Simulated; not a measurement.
The gradient vanishes at this geometry of Ta(O)Cl2 (point group C2v).

```xyz
4

Ta    -0.1051    -0.0935    -0.0169
O     -1.4925    -1.3082    -0.2455
Cl    -0.3058     2.1208    -0.7422
Cl     1.9033    -0.7191     1.0046
```
Charge 0, spin multiplicity 4.

Is this stationary point a minimum or a saddle point for PBE/def2-TZVP with def2 ECPs, unrestricted? Give the evidence from the Hessian.

Minimum. Harmonic wavenumbers (cm⁻¹): 49, 63, 89, 309, 314, 616. At this level the state lies 89.8 kcal/mol above the end found at multiplicity 2. At this point <S²> = 3.76. Spin–orbit coupling is left out, which matters for heavy atoms.
